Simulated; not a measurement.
Isolated molecules relaxed with PBE0-D4/def2-TZVP; ΔE leaves out vibrations. CBS: MP2 limit from def2 TZ/QZ plus the TZ coupled-cluster correction, frozen cores. This one scheme is used for every species. Functionals use def2-TZVPP.

`C#CC#CC` + `[AlH3]` → `C#CC#[C][AlH2]` + CH₄  (formal exchange of groups at a C–C bond)

```json
{"species": "`C#CC#CC`", "LDA (SPW92) energy (Eh)": "-191.08069"}
{"species": "`[AlH3]`", "LDA (SPW92) energy (Eh)": "-243.10050"}
{"species": "`C#CC#[C][AlH2]`", "LDA (SPW92) energy (Eh)": "-394.09461"}
{"species": "CH₄", "LDA (SPW92) energy (Eh)": "-40.11572"}
```

Task: Work out ΔE.

Result: ΔE = (-394.09461) + (-40.11572) − (-191.08069) − (-243.10050) = -0.02914 Eh = -18.3 kcal/mol. CCSD(T)/CBS gives -23.3 kcal/mol.

Task: What do rigid-rotor, harmonic-oscillator terms from PBE0-D4/def2-TZVP frequencies (298.15 K, 1 bar) make of the CCSD(T)/CBS value? (Estimate.)

Result: The calculation gave: ΔZPE = +1.4 kcal/mol, ΔH = -21.5 kcal/mol, ΔS = 5 J/(mol·K), ΔG = -21.9 kcal/mol.

Largest T1 diagnostic among the species: 0.014.

Leaving LDA and LC-ωPBE aside and taking each functional with its dispersion term where it has one, the values, not all of them listed here, spread over 2.5 kcal/mol, from r2SCAN-D4 to PBE0-D4. LDA lies +2.8 kcal/mol from PBE without D4. From BLYP to BHLYP (50 % exact exchange), in def2-TZVPP and without D4, ΔE moves by +0.8 kcal/mol. In def2-TZVPP, CCSD(T) changes the Hartree–Fock value by −1.6 kcal/mol (the triples alone add −0.5 kcal/mol) and MP2 changes it by −2.2 kcal/mol.

Wall times of runs on species here (4 to 9 atoms): PBE0-D4/def2-TZVPP single point (4 runs), 0.25 to 4.7 s each; LC-wPBE/def2-TZVPP single point (2 runs), 2.9 to 4.9 s each; PBE0-D4/def2-TZVP relaxation (4 runs), 0.85 to 31 s each; PBE0-D4/def2-TZVP vibrational analysis (4 runs), 1.7 s to 3.7 min each. They ran on 2 threads of Arm Neoverse N1 or Intel Xeon Platinum 8375C (where recorded). Some hosts were shared with other jobs. The program was a development build.
